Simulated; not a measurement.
All-electron atom: Ts I in [Rn] 5f13 6d10 7s2 7p6 (a chosen configuration; the ground configuration is not known). Method: scalar-relativistic Kohn-Sham, r2SCAN, spin-polarised, spherical densities, finite nucleus; open shells are filled with parallel spins first (spin-orbit coupling, left out, can overturn this in heavy ions); meta-GGA in the generalised Kohn-Sham scheme; Fermi nuclear charge, rms radius 6.13 fm (estimated from 0.836 A^(1/3) + 0.57 fm); computed with a radial shooting solver on a logarithmic mesh with Libxc functionals.

Unscreened Slater integrals over Kohn-Sham orbitals (hartree). They are taken over the spin-up orbitals.

\begin{tabular}{lr}
integral & value \\ \hline
F0(7p,7p) & 0.33482 \\
F2(7p,7p) & 0.18127 \\
F0(7p,7s) & 0.38703 \\
G1(7p,7s) & 0.18578 \\
F0(7p,6d) & 0.41068 \\
F2(7p,6d) & 0.13992 \\
G1(7p,6d) & 0.052602 \\
G3(7p,6d) & 0.044650 \\
F0(7s,7s) & 0.49255 \\
F0(7s,6d) & 0.55743 \\
G2(7s,6d) & 0.17638 \\
F0(6d,6d) & 0.68805 \\
F2(6d,6d) & 0.37135 \\
F4(6d,6d) & 0.25307 \\
\end{tabular}

Timing: the run behind this took 0.4 s of wall time on one thread (processor not recorded).
